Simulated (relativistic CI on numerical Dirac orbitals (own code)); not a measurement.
# Inner-shell lines of Yb49+

Computed by Dirac-Coulomb-Breit CI, separate exchange-only KLI orbitals for each configuration, model QED, valence Slater integrals scaled by 0.85 (own radial code, finite nucleus).

Configurations in the expansion (outside the closed core 2s2 2p6 3s2 3p6): 1s2 3d3, 1s 3d3 4p. Levels of other configurations are missing.

The table holds the strongest lines. The upper levels have an inner-shell vacancy. Auger decay, open to those above the ionisation limit, is not computed, and radiative decays to configurations outside the model are missing too. Absolute energies can be off by a few tenths of a per cent, and at this charge the scaling can make term splittings too narrow, so close lines can change order. LS names give the leading component, which can be well under half, for lower levels too. Brackets number the levels in order of energy.

```tsv
λ (Å)	Upper	Lower	A (s⁻¹)	gA (s⁻¹)
0.200202	1s 3d3 4p 2H°_11/2 [28]	1s2 3d3 2H_9/2 [4]	6.03e+14	7.23e+15
0.200187	1s 3d3 4p 2I°_13/2 [64]	1s2 3d3 2H_11/2 [12]	5.93e+14	8.31e+15
0.200167	1s 3d3 4p 4G°_11/2 [125]	1s2 3d3 2G_9/2 [17]	6.07e+14	7.28e+15
0.199877	1s 3d3 4p 4G°_5/2 [52]	1s2 3d3 4F_3/2 [1]	1.24e+15	7.46e+15
0.19987	1s 3d3 4p 4G°_7/2 [92]	1s2 3d3 4F_5/2 [2]	1.06e+15	8.49e+15
0.199865	1s 3d3 4p 2F°_7/2 [133]	1s2 3d3 2D_5/2 [7]	1.26e+15	1.01e+16
0.199864	1s 3d3 4p 2I°_11/2 [117]	1s2 3d3 2H_9/2 [4]	1.19e+15	1.42e+16
0.199859	1s 3d3 4p 2H°_11/2 [175]	1s2 3d3 2H_11/2 [12]	1.06e+15	1.28e+16
0.199858	1s 3d3 4p 4G°_9/2 [151]	1s2 3d3 4F_7/2 [8]	1.17e+15	1.17e+16
0.199858	1s 3d3 4p 4G°_11/2 [156]	1s2 3d3 4F_9/2 [9]	1.19e+15	1.42e+16
0.199857	1s 3d3 4p 4F°_7/2 [152]	1s2 3d3 4F_7/2 [8]	1.20e+15	9.60e+15
0.199857	1s 3d3 4p 2F°_7/2 [179]	1s2 3d3 2D_5/2 [13]	1.09e+15	8.74e+15
0.199855	1s 3d3 4p 4F°_9/2 [158]	1s2 3d3 4F_9/2 [9]	1.01e+15	1.01e+16
0.199853	1s 3d3 4p 2G°_9/2 [180]	1s2 3d3 2H_11/2 [12]	8.36e+14	8.36e+15
0.199853	1s 3d3 4p 2G°_9/2 [198]	1s2 3d3 2F_7/2 [15]	1.20e+15	1.20e+16
0.199852	1s 3d3 4p 2I°_13/2 [183]	1s2 3d3 2H_11/2 [12]	1.17e+15	1.63e+16
0.199847	1s 3d3 4p 2H°_11/2 [214]	1s2 3d3 2G_9/2 [17]	1.25e+15	1.50e+16
0.199844	1s 3d3 4p 2G°_9/2 [215]	1s2 3d3 2G_9/2 [17]	1.30e+15	1.30e+16
0.199844	1s 3d3 4p 2F°_7/2 [229]	1s2 3d3 2D_5/2 [19]	1.31e+15	1.05e+16
0.199838	1s 3d3 4p 2F°_7/2 [217]	1s2 3d3 2G_9/2 [17]	9.49e+14	7.60e+15
```

Timing: the calculation behind this took 0.43 s (wall time) on one thread (processor not recorded).
